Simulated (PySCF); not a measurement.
BeF₂, triplet, geometry from GFN2-xTB (such geometries of metal compounds can be far from the true shape) (a higher spin typed on purpose: for a closed-shell molecule this is an excited state). Base run: PBE0/def2-SVP run with PySCF.

The PySCF input:
```python
from pyscf import gto, scf, dft

mol = gto.Mole()
mol.atom = '''
    Be   -0.339317    0.411648   -0.785510
    F     1.035833   -0.108835   -0.249415
    F    -0.885025   -0.074120    0.598531
'''
mol.basis = 'def2-svp'
mol.charge = 0
mol.spin = 2
mol.verbose = 5
mol.build()

mf = dft.UKS(mol)
mf.xc = 'pbe0'
mf.kernel()
```

Each row names what was changed in the base input (with any setting that the change needs).

| change | ΔE vs base (eV) | <S^2> | SCF cycles | dipole (D) |
|---|---|---|---|---|
| base | 0.00 | 2.005 | 10 | 0.08 |
| charge = -1; multiplicity = 2 | -4.72 | 0.751 | 10 | - |
| charge = 1; multiplicity = 4 | 16.03 | 3.762 | 13 | - |
| charge = 2; multiplicity = 3; reference = restricted open-shell | 31.56 | 2.000 | 11 | - |
| charge = 0; multiplicity = 7 | 24.82 | 12.007 | 11 | 7.94 |
| charge = 0; multiplicity = 5 | 10.56 | 6.008 | 13 | 3.96 |
| charge = 0; multiplicity = 5; reference = restricted open-shell | … | 6.000 | 11 | … |
| reference = restricted open-shell | 0.08 | 2.000 | 9 | 0.08 |
| charge = 2; multiplicity = 3 | 31.38 | 2.017 | 13 | - |
| charge = 1; multiplicity = 2 | … | … | 11 | - |
| charge = 0; multiplicity = 1 | … | … | 10 | … |
| charge = 0; multiplicity = 7; reference = restricted open-shell | 24.99 | 12.000 | 13 | 7.93 |

Some entries are withheld; supply them.


- charge = 0; multiplicity = 5; reference = restricted open-shell, ΔE vs base (eV): 10.70
- charge = 0; multiplicity = 5; reference = restricted open-shell, dipole (D): 3.95
- charge = 1; multiplicity = 2, ΔE vs base (eV): 8.56
- charge = 1; multiplicity = 2, <S^2>: 0.757
- charge = 0; multiplicity = 1, ΔE vs base (eV): -2.74
- charge = 0; multiplicity = 1, <S^2>: 0.000
- charge = 0; multiplicity = 1, dipole (D): 6.07

Open shells are given as the SCF converged; they aren't shown to be the lowest states, and a large step between rows can be another state.

All states are at the same strongly bent geometry (ground-state singlet BeF₂ is linear), so the differences are vertical. Another spin state of an ion may lie lower. Anions depend strongly on diffuse functions, and one that lies above the neutral species isn't bound at this level. A row whose <S^2> is well above S(S+1) is a mixture of spin states.
